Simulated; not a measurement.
The francium ion Fr+, configuration [Rn] (the NIST ground configuration).

Method: scalar-relativistic Kohn-Sham, Slater X-alpha with alpha = 0.931, spin-polarised, spherical densities, point nucleus; computed with a radial shooting solver on a logarithmic mesh with Libxc functionals.

Energy parts (eV):
total: -663944.18
kinetic: 765038.80
electron-nucleus: -1664899.57
Hartree: 251452.50
exchange: -15535.92

Orbitals (lengths in bohr, moments of r in powers of bohr; <r^-3> diverges for s and p1/2; r(max) is where P^2 peaks):
| orbital | occ. | eigenvalue (eV) | <r^2> | <1/r> | r(max) | <r^-3> |
|---|---|---|---|---|---|---|
| 1s | 2 | -101728.7 | 0.0003045 | 111.7 | 0.008935 | - |
| 2s | 2 | -18675.68 | 0.004576 | 26.31 | 0.05241 | - |
| 2p | 6 | -15801.12 | 0.003985 | 22.56 | 0.04416 | 37880 |
| 3s | 2 | -4630.374 | 0.02929 | 9.741 | 0.1479 | - |
| 3p | 6 | -3819.312 | 0.03080 | 8.672 | 0.1492 | 9019 |
| 3d | 10 | -3056.825 | 0.02552 | 8.099 | 0.1216 | 1052 |
| 4s | 2 | -1134.497 | 0.1370 | 4.234 | 0.3302 | - |
| 4p | 6 | -868.1811 | 0.1579 | 3.771 | 0.3503 | 2309 |
| 4d | 10 | -580.1201 | 0.1736 | 3.407 | 0.3539 | 242.6 |
| 4f | 14 | -266.7326 | 0.1811 | 3.054 | 0.3111 | 52.67 |
| 5s | 2 | -236.2468 | 0.6165 | 1.863 | 0.6981 | - |
| 5p | 6 | -156.7433 | 0.7880 | 1.610 | 0.7750 | 501.9 |
| 5d | 10 | -69.1275 | 1.172 | 1.298 | 0.8941 | 40.25 |
| 6s | 2 | -36.9885 | 3.303 | 0.7583 | 1.550 | - |
| 6p | 6 | -19.7210 | 5.217 | 0.5943 | 1.882 | 68.29 |

The highest occupied level is 6p at -19.721 eV. For comparison, the ionisation energy in NIST's Atomic Spectra Database is 22 eV (semi-empirical). In exact Kohn-Sham theory the highest level is minus the ionisation energy, but local and semilocal functionals leave it too shallow, through self-interaction and a potential that decays too fast; potentials with the right tail come closer.

Beside tabulated values, note that scalar-relativistic runs lack spin-orbit coupling.

Run time: the run behind this took 0.38 s of wall time on one thread (processor not recorded).
